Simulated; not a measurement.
Reactions of C2H9AlSi2 (`C[SiH2][Al]1[CH2][SiH2]1`).

Isolated molecules relaxed with PBE0-D4/def2-TZVP; ΔE leaves out vibrations. CCSD(T)/CBS is the MP2 limit (def2-TZVPP, def2-QZVPP) plus CCSD(T) − MP2 in def2-TZVPP, frozen cores. This one scheme is used for every species. DFT in def2-TZVPP. For Ge outer-core shells are correlated without core-valence functions, which leaves a few kJ/mol of doubt a bond. Scalar relativity is left out up to krypton. One conformer a species, not always the lowest.

```json
{"reaction": "`C[SiH2][Al]1[CH2][SiH2]1` + `CN[Si](N)(F)F` → `CN[Si](F)(F)NC` + `[SiH3][Al]1[CH2][SiH2]1`", "HF/CBS(def2) (eV)": "0.73", "PBE-D4 (eV)": "0.77", "B2PLYP (eV)": "0.79"}
{"reaction": "`C[SiH2][Al]1[CH2][SiH2]1` + `BS[SiH2]C` → `BS[SiH2][SiH2]C` + `[CH3][Al]1[CH2][SiH2]1`", "HF/CBS(def2) (eV)": "0.18", "PBE-D4 (eV)": "0.07", "B2PLYP (eV)": "0.11"}
{"reaction": "`C[SiH2][Al]1[CH2][SiH2]1` → `[CH2]1[AlH][SiH2]1` + `C[SiH]`", "HF/CBS(def2) (eV)": "2.31", "PBE-D4 (eV)": "2.69", "B2PLYP (eV)": "2.50"}
{"reaction": "`C[SiH2][Al]1[CH2][SiH2]1` → `C[SiH2][SiH]1[CH2][AlH]1`", "HF/CBS(def2) (eV)": "0.05", "PBE-D4 (eV)": "0.00", "B2PLYP (eV)": "0.01"}
{"reaction": "`C[SiH2][Al]1[CH2][SiH2]1` + H₂S → `[SH][Al]1[CH2][SiH2]1` + `C[SiH3]`", "HF/CBS(def2) (eV)": "-1.21", "PBE-D4 (eV)": "-0.97", "B2PLYP (eV)": "-1.14"}
{"reaction": "`C[SiH2][Al]1[CH2][SiH2]1` + `C[O][GeH]([OH])[OH]` → `C[O][GeH]([OH])[O]C` + `[SiH3][Al]1[CH2][SiH2]1`", "HF/CBS(def2) (eV)": "0.84", "PBE-D4 (eV)": "0.95", "B2PLYP (eV)": "0.94"}
{"reaction": "`C[SiH2][Al]1[CH2][SiH2]1` → `[AlH2][C@@H]1[SiH2][C@H]1[SiH3]`", "HF/CBS(def2) (eV)": "0.05", "PBE-D4 (eV)": "0.40", "B2PLYP (eV)": "0.17"}
{"reaction": "`C[SiH2][Al]1[CH2][SiH2]1` + `O=[C](O)[GeH3]` → `C[SiH2]C(=O)O` + `[GeH3][Al]1[CH2][SiH2]1`", "HF/CBS(def2) (eV)": "-0.43", "PBE-D4 (eV)": "-0.35", "B2PLYP (eV)": "-0.41"}
{"reaction": "`C[SiH2][Al]1[CH2][SiH2]1` + `[CH3][AlH][OH]` → `[CH3][AlH][O][SiH2]C` + `[CH2]1[AlH][SiH2]1`", "HF/CBS(def2) (eV)": "-1.38", "PBE-D4 (eV)": "-0.77", "B2PLYP (eV)": "-1.08"}
{"reaction": "`C[SiH2][Al]1[CH2][SiH2]1` + `C1=NCO1` → `[CH2]1[AlH][SiH2]1` + `C[SiH2]C1N=CO1`", "HF/CBS(def2) (eV)": "0.20", "PBE-D4 (eV)": "0.30", "B2PLYP (eV)": "0.18"}
```

**Question.** Give the CCSD(T)/CBS values in the same order. (Estimate.)

**Answer.** The calculation gave: 0.81, 0.09, 2.57, -0.02, -1.10, 0.97, 0.13, -0.42, -1.05, 0.18 eV.

Largest T1 diagnostic: 0.015, for `C[SiH2]C(=O)O`.

Wall times of runs on species here (3 to 15 atoms): PBE-D4/def2-TZVPP single point (23 runs), 0.2 to 5.5 s each on 2 to 4 threads, plus one NVIDIA H100 GPU for 2 of the runs; MP2/def2-QZVPP single point (20 runs), 4.6 to 58 s each on 2 to 4 threads, plus one NVIDIA H100 GPU for 2 of the runs; CCSD(T)/def2-QZVPP single point (2 runs), 8 s to 3.9 min each on 2 threads; CCSD(T)/def2-TZVPP single point (23 runs), 0.3 s to 25 min each on 2 to 4 threads, plus one NVIDIA H100 GPU for 2 of the runs. They ran on various AMD EPYC, Arm Neoverse and Intel Xeon processors (where recorded). Some hosts and some GPUs were shared, and the program was a development build.
